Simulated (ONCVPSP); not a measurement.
Building the ONCV potential for Nb (Z = 41) (Wu-Cohen, scalar-relativistic).

| Property | Result |
| --- | --- |
| Element | Nb |
| Generator | ONCVPSP 4.0.1 |
| Type | optimised norm-conserving Vanderbilt (ONCV) |
| Functional | Wu-Cohen |
| Relativity | scalar-relativistic |
| Frozen core | [Kr] |
| Valence charge | 5 |
| Reference configuration | 4d4 5s0.5 (charge +0.5) |
| Partial waves | 5s: rc 2.45 bohr, ncon 4, nbas 8, qcut 3.4 1/bohr, 1 projector; p scattering state at 0.02 Ha: rc 2.30 bohr, ncon 4, nbas 7, qcut 3.9 1/bohr, 2 projectors, debl 0.6 Ha; 4d: rc 2.55 bohr, ncon 3, nbas 7, qcut 6.5 1/bohr, 2 projectors, debl 1.6 Ha |
| Local potential | polynomial inside 1.55 bohr (lpopt 2, dvloc0 3 Ha) |
| Core correction | Teter function, parameters optimised by the program |

All-electron outer shells of the reference configuration (Wu-Cohen, scalar-relativistic, ld1.x):

| shell | level (eV) | outermost node (bohr) | outermost maximum (bohr) |
| --- | --- | --- | --- |
| 4p | -37.56 | 0.54 | 1.12 |
| 5s | -6.62 | 1.40 | 2.96 |
| 4d | -6.04 | 0.55 | 1.51 |

Problem. Does this generation succeed?

Solution. No. ONCVPSP 4.0.1 stopped with "ERROR pspot: first pseudo wave function has node, program will stop": the optimised pseudo-wave of the first projector has a node, so the radial equation cannot be inverted for a potential. It happened in the s channel.

The ONCVPSP run behind this lasted 0.44 s of wall time on one thread (processor not recorded).
